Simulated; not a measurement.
The numbers below are computed, except where a source is named.
Species: Ga3+. Configuration: [Ar] 3d9 4f1 (not the ground configuration).

Level of theory: scalar-relativistic Kohn-Sham, LDA (Slater exchange, Perdew-Wang correlation), spin-polarised, spherical densities, finite nucleus; open shells are filled with parallel spins first; Fermi nuclear charge, rms radius 3.9973 fm (a radial shooting solver on a logarithmic mesh with Libxc functionals).

Energy parts (hartree):
part                       energy
total                 -1937.10904
kinetic                1969.40242
electron-nucleus      -4620.26300
Hartree                 784.83097
exchange-correlation    -71.07942

Orbitals (lengths in bohr, moments of r in powers of bohr; <r^-3> diverges for s and p1/2; r(90%) holds 90 % of the orbital's charge):
| orbital | occ. | eigenvalue (hartree) | <1/r> | <r^-3> | <r^4> | r(90%) |
|---|---|---|---|---|---|---|
| 1s up | 1 | -377.1684 | 31.25 | - | 0.00002612 | 0.0870 |
| 1s down | 1 | -377.1679 | 31.25 | - | 0.00002612 | 0.0870 |
| 2s up | 1 | -48.25500 | 6.832 | - | 0.005473 | 0.338 |
| 2s down | 1 | -48.22576 | 6.835 | - | 0.005466 | 0.338 |
| 2p up | 3 | -42.30448 | 6.709 | 889.1 | 0.004023 | 0.312 |
| 2p down | 3 | -42.28199 | 6.711 | 889.8 | 0.004016 | 0.312 |
| 3s up | 1 | -7.31345 | 2.200 | - | 0.3766 | 0.969 |
| 3s down | 1 | -7.26578 | 2.197 | - | 0.3785 | 0.970 |
| 3p up | 3 | -5.51129 | 2.055 | 121.0 | 0.4811 | 1.03 |
| 3p down | 3 | -5.46456 | 2.052 | 120.6 | 0.4847 | 1.03 |
| 3d up | 5 | -2.55770 | 1.739 | 12.90 | 1.081 | 1.25 |
| 3d down | 4 | -2.51177 | 1.733 | 12.81 | 1.104 | 1.25 |
| 4s up | 0 | -1.64897 | 0.7253 | - | 21.78 | 2.68 |
| 4s down | 0 | -1.62103 | 0.7285 | - | 21.30 | 2.66 |
| 4p up | 0 | -1.26258 | 0.6252 | 13.22 | 39.11 | 3.11 |
| 4p down | 0 | -1.23117 | 0.6307 | 13.51 | 37.84 | 3.08 |
| 4d up | 0 | -0.75175 | 0.4440 | 1.044 | 151.8 | 4.38 |
| 4d down | 0 | -0.71108 | 0.4498 | 1.093 | 152.1 | 4.38 |
| 4f up | 1 | -0.43960 | 0.2641 | 0.03052 | 631.8 | 6.25 |
| 4f down | 0 | -0.40161 | 0.2567 | 0.02881 | 758.4 | 6.55 |
| 5f up | 0 | -0.24830 | 0.1699 | 0.01716 | 6247 | 11.0 |
| 5f down | 0 | -0.23586 | 0.1640 | 0.01604 | 7498 | 11.5 |

The highest occupied level is 4f up at -11.962 eV. The configuration is held as typed, so some empty levels lie below it. Summed over all electrons, <r^2> = 31.46 bohr^2, which gives a Langevin (diamagnetic) susceptibility term of -24.9 x 10^-6 cm^3/mol. Spin moment in Bohr magnetons: 2. The spin density at the nucleus is -0.3923 e/bohr^3 (1s -0.0502, 2s -0.8908, 3s 0.5487).

The run behind this needed 0.22 s (wall time) on one thread (processor not recorded).
